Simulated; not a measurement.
A set of 12 reactions (group exchange), with CCSD(T)/CBS values in kJ/mol:

```tsv
reaction	ΔE
`CO[Si](C)(N)Br` + `FC(F)Cl` → `CO[SiH](C)N` + `FC(F)(Cl)Br`	200.1
`[OH][Al]([OH])[SeH]` + `O[SiH2]F` → `O[SiH](F)[SeH]` + `[OH][AlH][OH]`	46.5
`B[Te][SiH2]N` + `CNCO` → `N[SiH2]NCO` + `B[Te]C`	-49.6
`C[SiH2][O][GeH2][CH3]` + `C[N](C)[Hf]([F])([F])[F]` → `CC[N](C)[Hf]([F])([F])[F]` + `C[SiH2][O][GeH3]`	33.1
`[SH][Ti]([SH])([SH])[Cl]` + `F/C=C/Cl` → `[SH][Ti]([SH])([Cl])[Cl]` + `F/C=C\S`	-82.8
`BBC[SiH3]` + `[CH3][AlH2]` → `[CH3][AlH][SiH3]` + `BBC`	6.1
`Cl[SiH2]I` + `BN(C)[SiH2][SiH3]` → `BN([SiH2][SiH3])[SiH2]Cl` + `CI`	-0.3
`[NH2][GeH]` + `O=CO[SiH3]` → `[NH2][Ge][O][SiH3]` + `C=O`	-76.6
`CNCSC` + `[BH2][GeH2][OH]` → `[BH2][GeH]([CH3])[OH]` + `CNCS`	-32.9
`[AlH2][O][SiH3]` + `SCCS` → `[AlH2][O][SiH2]S` + `CCS`	-117.5
`BCS[SiH](F)Cl` + `C1=CC1` → `BC1=CC1` + `CS[SiH](F)Cl`	-34.5
`CCCCCS` + `CCOC(=O)CC` → `CCOC(=O)C(C)CC` + `CCCS`	-4.6
```

Isolated molecules relaxed with PBE0-D4/def2-TZVP; ΔE leaves out vibrations. CCSD(T)/CBS is the MP2 limit (def2-TZVPP, def2-QZVPP) plus CCSD(T) − MP2 in def2-TZVPP, frozen cores. This one scheme is used for every species. Double bonds are as drawn, so ΔE can hold a change between cis and trans. DFT in def2-TZVPP. B3LYP here is the variant with VWN-RPA as its local correlation; programs differ in this. Elements past krypton have def2 core potentials. For Br, Ge, Hf, I, Se, Te, Ti outer-core shells are correlated without core-valence functions, which leaves a few kJ/mol of doubt a bond. Scalar relativity is left out up to krypton. One conformer a species, not always the lowest. Close contacts that the SMILES don't draw, and that count in the energies: S···B 2.11 Å in `BCS[SiH](F)Cl`.

(1) Give the mean, mean absolute and largest difference (level minus CCSD(T)/CBS, kJ/mol) for: PBE0-D4, B3LYP-D4, ωB97X-V, B2PLYP, PBE, r2SCAN, B3LYP, HF/def2-TZVPP, MP2/def2-TZVPP, SCS-MP2/def2-TZVPP, CCSD(T)/def2-TZVPP, MP2/def2-QZVPP, SCS-MP2/def2-QZVPP, CCSD/CBS(def2). (An estimate is asked.)

The largest T1 diagnostic in the set is 0.028, for `[SH][Ti]([SH])([SH])[Cl]` (customary mark 0.02).

CCSD(T)/CBS is a level of theory with its own doubt, and the functionals carry their triple-zeta basis error, so these figures describe this set and don't rank the functionals.

Answers

(1) Computed: 
```csv
level,mean,mean absolute,largest
PBE0-D4,2.8,6.0,16.8
B3LYP-D4,0.1,3.0,5.9
ωB97X-V,1.1,3.7,10.7
B2PLYP,-0.1,2.0,-4.9
PBE,1.6,8.9,21.0
r2SCAN,0.6,5.7,14.9
B3LYP,-0.4,4.7,-9.0
HF/def2-TZVPP,1.2,5.7,17.9
MP2/def2-TZVPP,0.7,2.2,8.5
SCS-MP2/def2-TZVPP,0.0,2.5,6.9
CCSD(T)/def2-TZVPP,0.0,1.7,3.6
MP2/def2-QZVPP,0.5,2.2,9.2
SCS-MP2/def2-QZVPP,-0.2,2.3,7.4
CCSD/CBS(def2),-0.1,1.2,3.9
```

Wall-clock times of runs on species here (4 to 23 atoms): PBE0-D4/def2-TZVPP single point (48 runs), 0.3 to 14 s each on 2 to 5 threads, plus one NVIDIA H100 GPU for 10 of the runs; wB97X-V/def2-TZVPP single point (48 runs), 0.8 to 22 s each on 2 to 5 threads, plus one NVIDIA H100 GPU for 10 of the runs; CCSD(T)/def2-TZVPP single point (48 runs), 1 s to 18 min each on 2 to 5 threads, plus one NVIDIA H100 GPU for 11 of the runs; PBE0-D4/def2-TZVP vibrational analysis (35 runs), 4 s to 4.5 min each on 2 to 4 threads, plus one NVIDIA H100 GPU for 2 of the runs. They ran on various AMD EPYC, Arm Neoverse and Intel Xeon processors (where recorded). Some hosts and some GPUs were shared with other jobs. The program was a development build.
